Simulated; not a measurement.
Calculated with an electronic-structure code (gas phase, PBE0-D4/def2-TZVP geometries, no zero-point term in ΔE). CCSD(T)/CBS is the MP2 limit (def2-TZVPP, def2-QZVPP) plus CCSD(T) − MP2 in def2-TZVPP, frozen cores. DFT in def2-TZVPP. For As, Br, Ga outer-core shells are correlated without core-valence functions, which leaves a few kJ/mol of doubt a bond. Scalar relativity is left out up to krypton. Each species was taken in one conformer, which may not be the lowest.

Reaction (cleavage of the Ga–As bond): `C[As]([SiH3])[Ga]([NH2])[Br]` + HBr → `[NH2][Ga]([Br])[Br]` + `C[AsH][SiH3]`

```
         level  ΔE (kcal/mol)
        B2PLYP          -13.1
           PBE          -11.3
MP2/def2-TZVPP          -10.4
  HF/CBS(def2)          -20.2
```

**Question.** What does CCSD(T)/CBS give? (Estimate.)

**Answer.** The program gave: -10.8 kcal/mol. The listed levels differ from it by -2.3, -0.5, 0.4, -9.4 kcal/mol.

Largest T1 diagnostic among the species: 0.011.

Leaving LDA and LC-ωPBE aside and taking each functional with its dispersion term where it has one, the values spread over 4.4 kcal/mol, from B97M-V to revPBE-D4. LDA lies +1.8 kcal/mol from PBE without D4. The D4 term adds +3.3 kcal/mol with B3LYP and +2.0 kcal/mol with PBE0; it sums over pairs of atoms, weighted by their polarisabilities, and B3LYP, whose exchange is more repulsive, gets the larger term. In def2-TZVPP, CCSD(T) changes the Hartree–Fock value by +8.6 kcal/mol (the triples alone add +1.3 kcal/mol) and MP2 by +9.6 kcal/mol.

B3LYP here is the variant with VWN-RPA as its local correlation; programs differ in this.

CCSD(T)/CBS has its own doubt, a few kJ/mol and more with outer-core shells, so smaller differences from it don't rank the levels.

Wall times of runs on species here (2 to 14 atoms): revPBE-D4/def2-TZVPP single point (4 runs), 0.59 to 2.1 s each on 2 to 4 threads, plus one NVIDIA H100 GPU for one of the runs; PBE0-D4/def2-TZVP vibrational analysis (4 runs), 3.5 s to 2.4 min each on 2 to 4 threads, plus one NVIDIA H100 GPU for one of the runs. They ran on various AMD EPYC and Arm Neoverse processors. The hosts and some GPUs were shared with other jobs. The program was a development build.
